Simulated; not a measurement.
Isoelectronic series with 22 electrons, each ion in its NIST ground configuration. Method: non-relativistic Kohn-Sham, PBEsol, spin-polarised, spherical densities, point nucleus; open shells are filled with parallel spins first (spin-orbit coupling, left out, can overturn this in heavy ions); computed with a radial shooting solver on a logarithmic mesh with Libxc functionals. Total energies (hartree) and orbital eigenvalues (eV) (* marks an orbital that is empty in some or all of the ions):

ion    configuration  E (hartree)   4s down*     4s up*
Ti      [Ar] 3d2 4s2   -848.15644    -4.1374    -4.6432
Co5+        [Ar] 3d4  -1374.22345   -57.1147   -59.2502
Ge10+       [Ar] 3d4  -2034.81184  -161.5054  -164.0263
Rb15+       [Ar] 3d4  -2829.10560  -309.9252  -312.9236
Mo20+       [Ar] 3d4  -3756.92025  -501.5743  -505.0776
Ag25+       [Ar] 3d4  -4818.17806  -736.1417  -740.1609
Te30+       [Ar] 3d4  -6012.83948  -1013.476  -1018.017
La35+       [Ar] 3d4   -7340.8821  -1333.495  -1338.560
Sm40+       [Ar] 3d4   -8802.2921  -1696.149  -1701.739
Ho45+       [Ar] 3d4  -10397.0606  -2101.405  -2107.522
Hf50+       [Ar] 3d4  -12125.1815  -2549.243  -2555.888
Ir55+       [Ar] 3d4  -13986.6506  -3039.649  -3046.822
Pb60+       [Ar] 3d4  -15981.4649  -3572.611  -3580.312
Fr65+       [Ar] 3d4  -18109.6220  -4148.122  -4156.352
U70+        [Ar] 3d4  -20371.1203  -4766.176  -4774.936
Bk75+       [Ar] 3d4  -22765.9583  -5426.769  -5436.058
No80+       [Ar] 3d4  -25294.1351  -6129.898  -6139.715
Bh85+       [Ar] 3d4  -27955.6499  -6875.559  -6885.906

Run times: 18 timed runs behind this needed 0.11 to 3.8 s of wall time each (median 0.12 s), on one thread of Intel Xeon Platinum 8488C. The hosts were shared with other jobs.
